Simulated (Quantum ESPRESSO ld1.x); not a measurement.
Values are calculated unless marked as measured or tabulated.
The run below uses ld1.x (Quantum ESPRESSO 7.5).

```
 &input
    atom='Fr',
    iswitch=1,
    rel=0,
    lsd=1,
    dft='SLA-VWN',
    config='[Hg] 6p4 7s0 5f0 6d0 7p0',
    verbosity='high',
    prefix='ld1',
    max_out_wfc=37,
    file_charge='ld1.rho',
 /
```

Command: `OMP_NUM_THREADS=1 ld1.x < ld1.in > ld1.out`

Output (excerpt):

```
     Program LD1 v.7.5 starts

     --------------------------- All-electron run ----------------------------

     atomic number is 87.00
     dft =SLA-VWN   lsd =1 sic =0 latt =0  beta=0.20 tr2=1.0E-14
     Exchange-correlation= SLA-VWN
                           (   1   2   0   0   0   0   0)
     mesh =2009 r(mesh) =  99.29467 a.u. xmin = -7.00 dx = 0.00800
     1 Ry =  13.60569312 eV

     n l     nl                  e(Ry)          e(Ha)          e(eV)
     1 0     1S 1( 1.00)   -6568.544302047   -3284.272151023 -89369.5980384
     2 0     2S 1( 1.00)   -1125.468126581    -562.734063290 -15312.7739500
     2 1     2P 1( 3.00)   -1086.837614280    -543.418807140 -14787.1790544
     3 0     3S 1( 1.00)    -277.922409580    -138.961204790  -3781.3270167
     3 1     3P 1( 3.00)    -259.217996156    -129.608998078  -3526.8405077
     4 0     4S 1( 1.00)     -67.721285515     -33.860642757   -921.3950286
     4 1     4P 1( 3.00)     -59.295624642     -29.647812321   -806.7580724
     3 2     3D 1( 5.00)    -224.174395855    -112.087197927  -3050.0480360
     5 0     5S 1( 1.00)     -15.004657785      -7.502328892   -204.1487692
     5 1     5P 1( 3.00)     -11.930287549      -5.965143775   -162.3198313
     4 2     4D 1( 5.00)     -43.624225187     -21.812112594   -593.5378206
     6 0     6S 1( 1.00)      -3.545296932      -1.772648466    -48.2362221
     5 2     5D 1( 5.00)      -6.699286192      -3.349643096    -91.1484321
     4 3     4F 1( 7.00)     -22.100480073     -11.050240037   -300.6923497
     6 1     6P 1( 3.00)      -2.723633650      -1.361816825    -37.0569236
     7 0     7S 1( 0.00)      -1.292807728      -0.646403864    -17.5895452
     5 3     5F 1( 0.00)      -1.501635478      -0.750817739    -20.4307915
     6 2     6D 1( 0.00)      -1.540379542      -0.770189771    -20.9579313
     7 1     7P 1( 0.00)      -1.038471907      -0.519235953    -14.1291301
     1 0     1S 2( 1.00)   -6568.539817591   -3284.269908795 -89369.5370243
     2 0     2S 2( 1.00)   -1125.465830140    -562.732915070 -15312.7427053
     2 1     2P 2( 3.00)   -1086.834150254    -543.417075127 -14787.1319239
     3 0     3S 2( 1.00)    -277.919560332    -138.959780166  -3781.2882508
     3 1     3P 2( 3.00)    -259.214750159    -129.607375079  -3526.7963436
     4 0     4S 2( 1.00)     -67.716312711     -33.858156356   -921.3273702
     4 1     4P 2( 3.00)     -59.290394348     -29.645197174   -806.6869106
     3 2     3D 2( 5.00)    -224.171357564    -112.085678782  -3050.0066980
     5 0     5S 2( 1.00)     -14.991230986      -7.495615493   -203.9660883
     5 1     5P 2( 3.00)     -11.915389629      -5.957694815   -162.1171347
     4 2     4D 2( 5.00)     -43.618822118     -21.809411059   -593.4643081
     6 0     6S 2( 1.00)      -3.450799859      -1.725399929    -46.9505239
     5 2     5D 2( 5.00)      -6.676336933      -3.338168467    -90.8361915
     4 3     4F 2( 7.00)     -22.094948993     -11.047474496   -300.6170956
     6 1     6P 2( 1.00)      -2.627919731      -1.313959865    -35.7546694
     7 0     7S 2( 0.00)      -1.261796591      -0.630898296    -17.1676172
     5 3     5F 2( 0.00)      -1.432272025      -0.716136013    -19.4870536
     6 2     6D 2( 0.00)      -1.465394152      -0.732697076    -19.9377031
     7 1     7P 2( 0.00)      -1.015934690      -0.507967345    -13.8224956

     final scf error:  2.4E-15 reached in  21 iterations

     Etot =  -44936.476742 Ry,  -22468.238371 Ha, -611391.912581 eV
     Total magnetization:    2.00 Bohr mag.

     Ekin =   44923.130867 Ry,   22461.565433 Ha,  611210.332695 eV
     Encl = -106589.515079 Ry,  -53294.757539 Ha,-1450224.232291 eV
     Eh   =   17505.757655 Ry,    8752.878828 Ha,  238177.966543 eV
     Exc  =    -775.850185 Ry,    -387.925093 Ha,  -10555.979529 eV

     normalization and overlap integrals

     s(1S/1S) =  1.000000  <r> =   0.0174  <r2> =    0.0004  r(max) =   0.0116
     s(2S/2S) =  1.000000  <r> =   0.0730  <r2> =    0.0062  r(max) =   0.0627
     s(2P/2P) =  1.000000  <r> =   0.0616  <r2> =    0.0046  r(max) =   0.0485
     s(3S/3S) =  1.000000  <r> =   0.1826  <r2> =    0.0380  r(max) =   0.1703
     s(3P/3P) =  1.000000  <r> =   0.1734  <r2> =    0.0347  r(max) =   0.1598
     s(4S/4S) =  1.000000  <r> =   0.3945  <r2> =    0.1750  r(max) =   0.3731
     s(4P/4P) =  1.000000  <r> =   0.3952  <r2> =    0.1769  r(max) =   0.3701
     s(3D/3D) =  1.000000  <r> =   0.1506  <r2> =    0.0264  r(max) =   0.1247
     s(5S/5S) =  1.000000  <r> =   0.8392  <r2> =    0.7868  r(max) =   0.7851
     s(5P/5P) =  1.000000  <r> =   0.8845  <r2> =    0.8783  r(max) =   0.8172
     s(4D/4D) =  1.000000  <r> =   0.3946  <r2> =    0.1791  r(max) =   0.3585
     s(6S/6S) =  1.000000  <r> =   1.8985  <r2> =    4.0093  r(max) =   1.7473
     s(5D/5D) =  1.000000  <r> =   1.0198  <r2> =    1.1839  r(max) =   0.8995
     s(4F/4F) =  1.000000  <r> =   0.3897  <r2> =    0.1788  r(max) =   0.3104
     s(6P/6P) =  1.000000  <r> =   2.1239  <r2> =    5.0314  r(max) =   1.9234
     s(7S/7S) =  1.000000  <r> =   3.9095  <r2> =   16.9644  r(max) =   3.7363
     s(5F/5F) =  1.000000  <r> =   1.8348  <r2> =    4.0727  r(max) =   1.3527
     s(6D/6D) =  1.000000  <r> =   2.8097  <r2> =    8.8528  r(max) =   2.5045
     s(7P/7P) =  1.000000  <r> =   4.4421  <r2> =   21.9604  r(max) =   4.2465
     s(1S/1S) =  1.000000  <r> =   0.0174  <r2> =    0.0004  r(max) =   0.0116
     s(2S/2S) =  1.000000  <r> =   0.0730  <r2> =    0.0062  r(max) =   0.0627
     s(2P/2P) =  1.000000  <r> =   0.0616  <r2> =    0.0046  r(max) =   0.0485
     s(3S/3S) =  1.000000  <r> =   0.1826  <r2> =    0.0380  r(max) =   0.1703
     s(3P/3P) =  1.000000  <r> =   0.1734  <r2> =    0.0347  r(max) =   0.1598
     s(4S/4S) =  1.000000  <r> =   0.3945  <r2> =    0.1750  r(max) =   0.3731
     s(4P/4P) =  1.000000  <r> =   0.3952  <r2> =    0.1769  r(max) =   0.3701
     s(3D/3D) =  1.000000  <r> =   0.1506  <r2> =    0.0264  r(max) =   0.1247
     s(5S/5S) =  1.000000  <r> =   0.8389  <r2> =    0.7861  r(max) =   0.7851
     s(5P/5P) =  1.000000  <r> =   0.8839  <r2> =    0.8767  r(max) =   0.8172
     s(4D/4D) =  1.000000  <r> =   0.3946  <r2> =    0.1790  r(max) =   0.3585
     s(6S/6S) =  1.000000  <r> =   1.8969  <r2> =    4.0083  r(max) =   1.7334
     s(5D/5D) =  1.000000  <r> =   1.0169  <r2> =    1.1763  r(max) =   0.8995
     s(4F/4F) =  1.000000  <r> =   0.3897  <r2> =    0.1787  r(max) =   0.3104
     s(6P/6P) =  1.000000  <r> =   2.1319  <r2> =    5.0788  r(max) =   1.9234
     s(7S/7S) =  1.000000  <r> =   3.9739  <r2> =   17.5154  r(max) =   3.7965
     s(5F/5F) =  1.000000  <r> =   1.8270  <r2> =    4.0655  r(max) =   1.3206
     s(6D/6D) =  1.000000  <r> =   2.8714  <r2> =    9.2618  r(max) =   2.5449
     s(7P/7P) =  1.000000  <r> =   4.5191  <r2> =   22.7199  r(max) =   4.3150

     ------------------------ End of All-electron run ------------------------
```

Run on one thread of a shared host, so times are rough (Intel(R) Xeon(R) Processor @ 2.60GHz): 0.61 s of CPU time, 0.63 s wall, 21 iterations on 2009 mesh points.
